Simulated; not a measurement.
All-electron atom: neutral meitnerium in [Hg] 5f14 6p5 6d7 7s2 7p1 (a chosen configuration; the ground configuration is not known).

Method: Dirac Kohn-Sham, AM05, spin-unpolarised, spherical densities, finite nucleus; open shells fill j = l - 1/2 first; Fermi nuclear charge, rms radius 6.02 fm (estimated from 0.836 A^(1/3) + 0.57 fm); computed with a radial shooting solver on a logarithmic mesh with Libxc functionals.

Energy parts (hartree):
total: -43929.0922
kinetic: 60840.5933
electron-nucleus: -119938.3871
Hartree: 15813.5729
exchange-correlation: -644.8714

Orbitals (lengths in bohr, moments of r in powers of bohr; <r^-3> diverges for s and p1/2; r(max) is where P^2 peaks):
\begin{tabular}{lrrrrrr}
orbital & occ. & eigenvalue (hartree) & <r^2> & r(max) & <r^-3> & small-component weight \\ \hline
1s1/2 & 2 & -6529.226 & 0.0001554 & 0.005682 & - & 1.92e-01 \\
2s1/2 & 2 & -1309.002 & 0.002216 & 0.03653 & - & 4.70e-02 \\
2p1/2 & 2 & -1274.158 & 0.001443 & 0.02425 & - & 4.76e-02 \\
2p3/2 & 4 & -932.9473 & 0.002592 & 0.03573 & 66640 & 3.67e-02 \\
3s1/2 & 2 & -347.8602 & 0.01458 & 0.1048 & - & 1.65e-02 \\
3p1/2 & 2 & -330.8611 & 0.01277 & 0.09549 & - & 1.66e-02 \\
3p3/2 & 4 & -248.9018 & 0.01874 & 0.1178 & 17860 & 1.33e-02 \\
3d3/2 & 4 & -222.0797 & 0.01375 & 0.08922 & 3233 & 1.32e-02 \\
3d5/2 & 6 & -207.5762 & 0.01528 & 0.09477 & 2203 & 1.25e-02 \\
4s1/2 & 2 & -97.64966 & 0.06572 & 0.2320 & - & 6.37e-03 \\
4p1/2 & 2 & -89.40243 & 0.06392 & 0.2262 & - & 6.30e-03 \\
4p3/2 & 4 & -66.31059 & 0.08833 & 0.2674 & 5162 & 5.03e-03 \\
4d3/2 & 4 & -53.38856 & 0.08427 & 0.2534 & 909.5 & 4.81e-03 \\
4d5/2 & 6 & -49.54860 & 0.09132 & 0.2642 & 598.1 & 4.54e-03 \\
4f5/2 & 6 & -32.54443 & 0.07907 & 0.2167 & 161.2 & 4.20e-03 \\
4f7/2 & 8 & -31.42771 & 0.08219 & 0.2213 & 146.8 & 4.09e-03 \\
5s1/2 & 2 & -24.56647 & 0.2571 & 0.4638 & - & 2.37e-03 \\
5p1/2 & 2 & -20.93785 & 0.2681 & 0.4689 & - & 2.27e-03 \\
5p3/2 & 4 & -14.45867 & 0.3689 & 0.5476 & 1439 & 1.76e-03 \\
5d3/2 & 4 & -9.15789 & 0.4230 & 0.5689 & 226.1 & 1.52e-03 \\
5d5/2 & 6 & -8.22667 & 0.4602 & 0.5918 & 145.3 & 1.41e-03 \\
5f5/2 & 6 & -2.07423 & 0.6867 & 0.6493 & 27.26 & 9.72e-04 \\
5f7/2 & 8 & -1.89254 & 0.7223 & 0.6627 & 24.28 & 9.31e-04 \\
6s1/2 & 2 & -4.24168 & 1.114 & 0.9337 & - & 6.65e-04 \\
6p1/2 & 2 & -2.99326 & 1.296 & 0.9862 & - & 5.73e-04 \\
6p3/2 & 3 & -1.73962 & 1.944 & 1.185 & 259.4 & 3.87e-04 \\
6d3/2 & 4 & -0.36519 & 3.782 & 1.459 & 23.32 & 2.04e-04 \\
6d5/2 & 3 & -0.27408 & 4.472 & 1.551 & 13.65 & 1.74e-04 \\
7s1/2 & 2 & -0.35194 & 7.592 & 2.222 & - & 9.62e-05 \\
7p1/2 & 1 & -0.12521 & 13.19 & 2.689 & - & 5.43e-05 \\
7p3/2 & 0 & -0.04419 & 28.61 & 3.668 & 13.12 & 2.41e-05 \\
\end{tabular}

The highest occupied level is 7p1/2 at -3.407 eV. The electron density at the nucleus is 2.666e+07 e/bohr^3. The density falls to 0.001 e/bohr^3 at r = 4.67 bohr.

The run behind this needed 0.3 s on one thread (processor not recorded).
